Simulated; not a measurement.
Reaction (redistribution): `COB(O)Cl` + `N[Si]S` → `COB(O)S` + `N[Si]Cl`

Calculated with an electronic-structure code (gas phase, PBE0-D4/def2-TZVP geometries, no zero-point term in ΔE). CBS: def2 TZ/QZ extrapolation, frozen cores. Functionals use def2-TZVPP. B3LYP here is the variant with VWN-RPA as its local correlation; programs differ in this. Each species was taken in one conformer, which may not be the lowest.

```csv
level,ΔE (kJ/mol),difference from CCSD(T)/CBS
PBE-D4,-10.2,2.4
r2SCAN-D4,-10.0,2.6
B3LYP-D4,-12.7,-0.1
B2PLYP,-12.2,0.4
PBE0,-10.1,2.5
B3LYP,-12.6,0.0
HF/def2-TZVPP,-12.6,0.0
MP2/def2-TZVPP,-11.0,1.6
SCS-MP2/def2-TZVPP,-11.7,0.9
CCSD(T)/def2-TZVPP,-11.2,1.4
MP2/def2-QZVPP,-11.5,1.1
SCS-MP2/def2-QZVPP,-12.1,0.5
CCSD(T)/def2-QZVPP,-12.0,0.6
HF/CBS(def2),-12.6,0.0
MP2/CBS(def2),-11.9,0.7
CCSD/CBS(def2),-13.0,-0.4
CCSD(T)/CBS,-12.6,0
```

Largest T1 diagnostic among the species: 0.014.

CCSD(T)/CBS has its own doubt, a few kJ/mol and more with outer-core shells, so smaller differences from it don't rank the levels.

Wall times of runs on species here: CCSD(T)/def2-QZVPP single point (4 runs), 23 s to 6.5 min each. They ran on 2 to 4 threads of AMD EPYC 7R13 or Arm Neoverse V2 (where recorded), plus one NVIDIA H100 GPU for 2 of the runs. Some shared hosts and GPUs; development build.
